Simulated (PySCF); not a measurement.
Isomers of C6H10N2.

All values: PBE0/def2-SVPD (PySCF) at GFN2-xTB geometries, gas phase, one conformer each. Core orbitals are frozen in the response; Δα² is half the sum of the squared differences of the principal polarisabilities.

(1) Rank by HOMO energy, lowest first.
A. `[CH3:1][CH2:2][CH2:3][n:4]1[cH:5][cH:6][cH:7][n:8]1` with C1–C2–C3–N4 69°, C2–C3–N4–C5 84°
B. `Cc1cnn(C)c1C`
C. `[CH3:1][CH2:2][n:3]1[cH:4][c:5]([CH3:6])[cH:7][n:8]1` with C1–C2–N3–C4 -80°
D. `[H]/[N:8]=[CH:7]/[C@H:6]1[C@H:3]([N:2]=[CH2:1])[CH2:4][CH2:5]1` with C1–N2–C3–C4 -129°, C5–C6–C7–N8 -4°, N2–C3–C4–C5 -127°, C3–C4–C5–C6 12°, C4–C5–C6–C7 -129°, N2–C3–C6–C5 127°

(2) Rank by mean static polarisability, lowest first.
A. `[H]/[N:8]=[CH:7]\[C:6]1=[CH:5][CH2:4][C@@H:3]1[NH:2][CH3:1]` with C1–N2–C3–C4 73°, C5–C6–C7–N8 172°
B. `[CH3:1][CH2:2][CH2:3][n:4]1[cH:5][cH:6][n:7][cH:8]1` with C1–C2–C3–N4 -66°, C2–C3–N4–C5 -79° (1-propylimidazole)
C. `Cc1n[nH]c(C)c1C`
D. `[H]/[N:2]=[CH:3]\[C@@:4]12[CH2:5][C@@H:6]1[C@@H:7]2[CH2:8][NH2:9]` with N2–C3–C4–C5 16°, C6–C7–C8–N9 80°, C7–C8–N9–H -61° and 58°

(3) Rank by HOMO–LUMO gap, highest first.
A. `[CH3:1][CH2:2][CH2:3][n:4]1[cH:5][cH:6][cH:7][n:8]1` with C1–C2–C3–N4 69°, C2–C3–N4–C5 84°
B. `[CH3:1][CH2:2][n:3]1[cH:4][c:5]([CH3:6])[cH:7][n:8]1` with C1–C2–N3–C4 -80°
C. `[CH3:1][CH2:2][CH2:3][n:4]1[cH:5][cH:6][n:7][cH:8]1` with C1–C2–C3–N4 -66°, C2–C3–N4–C5 -79° (1-propylimidazole)
D. `[H]/[N:8]=[CH:7]\[C:6]1=[CH:5][CH2:4][C@@H:3]1[NH:2][CH3:1]` with C1–N2–C3–C4 73°, C5–C6–C7–N8 172°
E. `[H]/[N:2]=[CH:3]\[C@@:4]12[CH2:5][C@@H:6]1[C@@H:7]2[CH2:8][NH2:9]` with N2–C3–C4–C5 16°, C6–C7–C8–N9 80°, C7–C8–N9–H -61° and 58°
F. `[H]/[N:8]=[CH:7]/[C@H:6]1[C@H:3]([N:2]=[CH2:1])[CH2:4][CH2:5]1` with C1–N2–C3–C4 -129°, C5–C6–C7–N8 -4°, N2–C3–C4–C5 -127°, C3–C4–C5–C6 12°, C4–C5–C6–C7 -129°, N2–C3–C6–C5 127°

Answers

(1) D (-7.34 eV), A (-7.11 eV), C (-6.68 eV), B (-6.44 eV).

(2) B (12.08 Å³), C (12.39 Å³), D (12.71 Å³), A (12.93 Å³).

(3) A (7.47 eV), B (7.17 eV), C (6.98 eV), F (6.76 eV), E (6.19 eV), D (5.28 eV).

All values together:

```
                          SMILES  μ (D)  HOMO (eV)  LUMO (eV)  α (Å³)  Δα (Å³)
                      CCCn1ccnc1   4.21      -6.59       0.40   12.08     4.00
      [H]/N=C/[C@@H]1CC[C@H]1N=C   2.17      -7.34      -0.58   12.72     4.88
          [H]/N=C\C1=CC[C@@H]1NC   3.73      -6.58      -1.30   12.93     5.69
                 Cc1n[nH]c(C)c1C   2.48      -6.44       0.59   12.39     5.86
                    CCn1cc(C)cn1   2.29      -6.68       0.49   12.45     5.88
                    Cc1cnn(C)c1C   2.73      -6.44       0.53   12.42     5.79
                      CCCn1cccn1   2.26      -7.11       0.37   12.21     4.44
[H]/N=C\[C@@]12C[C@@H]1[C@@H]2CN   2.38      -6.71      -0.52   12.71     5.77
```

Conformers: `[CH3:1][CH2:2][CH2:3][n:4]1[cH:5][cH:6][n:7][cH:8]1` with C1–C2–C3–N4 -66°, C2–C3–N4–C5 -79°; `[H]/[N:8]=[CH:7]/[C@H:6]1[C@H:3]([N:2]=[CH2:1])[CH2:4][CH2:5]1` with C1–N2–C3–C4 -129°, C5–C6–C7–N8 -4°, N2–C3–C4–C5 -127°, C3–C4–C5–C6 12°, C4–C5–C6–C7 -129°, N2–C3–C6–C5 127°; `[H]/[N:8]=[CH:7]\[C:6]1=[CH:5][CH2:4][C@@H:3]1[NH:2][CH3:1]` with C1–N2–C3–C4 73°, C5–C6–C7–N8 172°; `[CH3:1][CH2:2][n:3]1[cH:4][c:5]([CH3:6])[cH:7][n:8]1` with C1–C2–N3–C4 -80°; `[CH3:1][CH2:2][CH2:3][n:4]1[cH:5][cH:6][cH:7][n:8]1` with C1–C2–C3–N4 69°, C2–C3–N4–C5 84°; `[H]/[N:2]=[CH:3]\[C@@:4]12[CH2:5][C@@H:6]1[C@@H:7]2[CH2:8][NH2:9]` with N2–C3–C4–C5 16°, C6–C7–C8–N9 80°, C7–C8–N9–H -61° and 58°.

Time and hardware: 8 timed runs behind this (TDDFT PBE0/def2-SVPD; inputs of 18 atoms) took 40 s to 2.1 min of wall time each (median 67 s), on one thread of various AMD EPYC and Arm Neoverse processors (where recorded). Some hosts were shared, so the times are rough.
